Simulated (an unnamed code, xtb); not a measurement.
Two structures of C3H3GaS

Structure a is a singlet given by its coordinates and structure b is a singlet given by its coordinates. Both are isolated molecules in the gas phase, relaxed with B3LYP/6-31G*.

a (Å):

```yaml
atoms:
  - { symbol: C, position_ang: [-1.7291, 0.2044, 0.0538] }
  - { symbol: C, position_ang: [-0.7810, -0.5783, 0.0892] }
  - { symbol: C, position_ang: [0.4728, -1.3261, 0.1891] }
  - { symbol: Ga, position_ang: [-3.3611, -1.4453, -0.5620] }
  - { symbol: S, position_ang: [-3.2353, 0.9647, -0.0919] }
  - { symbol: H, position_ang: [1.2902, -0.6518, 0.4744] }
  - { symbol: H, position_ang: [0.7472, -1.7931, -0.7646] }
  - { symbol: H, position_ang: [0.4174, -2.1173, 0.9467] }
```

Close contacts (Å): C1–C2 1.23, C1–Ga4 2.40, C1–S5 1.69, C2–C3 1.46, Ga4–S5 2.46, C3–H6 1.10, C3–H7 1.10, C3–H8 1.10.

b (Å):

```yaml
atoms:
  - { symbol: C, position_ang: [-1.7185, 0.3856, -0.6264] }
  - { symbol: C, position_ang: [-1.0131, -0.2383, 0.1396] }
  - { symbol: C, position_ang: [-0.1732, -1.1235, 0.9411] }
  - { symbol: Ga, position_ang: [-1.2791, -2.1889, -1.8487] }
  - { symbol: S, position_ang: [0.0519, -2.7510, 0.0751] }
  - { symbol: H, position_ang: [-2.3348, 1.0079, -1.2357] }
  - { symbol: H, position_ang: [-0.6307, -1.2991, 1.9201] }
  - { symbol: H, position_ang: [0.8082, -0.6684, 1.1089] }
```

Close contacts (Å): C1–C2 1.21, C2–C3 1.46, C3–S5 1.86, Ga4–S5 2.41, C1–H6 1.07, C3–H7 1.09, C3–H8 1.09.

Problem. Which of the two would you expect CCSD(T)/def2-SVP + ΔMP2/def2-TZVPP electronic energies to favour?

Solution. Structure a; the calculation gives E(b) − E(a) = +11.3 kcal/mol.

The same difference at several levels:

```tsv
level	geometry	E(b) − E(a) (kcal/mol)	departure from the last row (kcal/mol)	job, with rough time for the two
B3LYP/6-31G*	B3LYP/6-31G*	+12.3	+0.9	optimisation, 70 s
HF/def2-SVP	B3LYP/6-31G*	+9.0	−2.3	part of the CCSD(T) run
MP2/def2-SVP	B3LYP/6-31G*	+13.6	+2.3	part of the CCSD(T) run
CCSD(T)/def2-SVP	B3LYP/6-31G*	+11.6	+0.3	single point
CCSD(T)/def2-SVP + ΔMP2/def2-TZVPP	B3LYP/6-31G*	+11.3		single point, 29 s
```

None of the levels shown reverses the order. The largest departure from CCSD(T)/def2-SVP + ΔMP2/def2-TZVPP is that of HF/def2-SVP, 2.3 kcal/mol. Levels run at GFN2-xTB geometries aren't shown. The last row adds to CCSD(T) the change of the MP2 difference between the two basis sets, here −0.3 kcal/mol.

With harmonic frequencies from B3LYP/6-31G* (ideal gas, rigid rotor, one conformer each, 298.15 K, 1 atm): the zero-point term adds −0.2 kcal/mol; ΔH is +10.8 and ΔG +11.7 kcal/mol.

The correlated steps freeze 17 core orbitals; the filled d shell of Ga is correlated, in a basis made for valence electrons. Programs: unnamed code; the last row on 2 threads of Arm Neoverse V2 on a shared host.

Cost: 14 timed runs behind this (inputs of 8 atoms), on 2 threads of Arm Neoverse V2. The machines were shared with other jobs. The unnamed code was a development build.
